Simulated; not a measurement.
All-electron atom: the actinium ion Ac28+ in [Kr] 4d10 4f14 5s1. Calculated with a radial shooting solver on a logarithmic mesh with Libxc functionals: scalar-relativistic Kohn-Sham, PBE, spin-polarised, spherical densities, finite nucleus; open shells are filled with parallel spins first (spin-orbit coupling, left out, can overturn this in heavy ions); Fermi nuclear charge, rms radius 5.6697 fm.

Radial electron density D(r) = 4 pi r^2 rho(r):

r (bohr),D(r) (e/bohr),spin D(r)
0.001417,29.29,0.0340
0.001611,34.37,0.0395
0.001831,40.14,0.0457
0.002097,47.04,0.0528
0.002384,54.27,0.0600
0.002709,62.16,0.0675
0.003104,71.17,0.0754
0.003528,80.09,0.0825
0.004009,89.19,0.0887
0.004593,98.73,0.0937
0.005221,107.2,0.0961
0.005981,115.1,0.0954
0.006798,121.1,0.0910
0.007726,125.1,0.0824
0.008852,127.1,0.0686
0.01006,126.5,0.0520
0.01143,123.9,0.0335
0.0131,119.6,0.0149
0.01489,115.3,0.00246
0.01692,112.2,-0.000280
0.01939,112.0,0.0123
0.02204,116.1,0.0415
0.02525,125.3,0.0893
0.02869,138.0,0.143
0.03261,152.2,0.191
0.03736,165.2,0.217
0.04246,171.8,0.203
0.04826,170.6,0.148
0.05529,161.2,0.0638
0.06284,148.5,0.00168
0.072,137.6,0.00656
0.08183,135.3,0.104
0.093,142.4,0.263
0.1066,155.2,0.403
0.1211,163.2,0.405
0.1376,159.5,0.251
0.1577,141.4,0.0338
0.1792,118.7,-0.0162
0.2037,101.7,0.206
0.2334,97.94,0.610
0.2652,104.9,0.822
0.3039,112.1,0.609
0.3454,108.4,0.161
0.3925,92.00,-0.0354
0.4497,66.41,0.447
0.5111,42.54,1.40
0.5809,24.11,2.23
0.6656,11.71,2.39
0.7564,5.339,1.86
0.8597,2.162,1.09
0.985,0.6935,0.454
1.119,0.1897,0.144
1.283,0.03512,0.0295
1.458,0.005059,0.00450
1.657,0.0004910,0.000454

D(r) has 4 maxima, at r = 0.00914, 0.0446, 0.125, 0.311 bohr, and minima at 0.0183, 0.0793, 0.226 bohr, inside which lie 1.86, 10.93, 30.56 electrons.

Time and hardware: the run behind this took 0.35 s of wall time on one thread (processor not recorded).
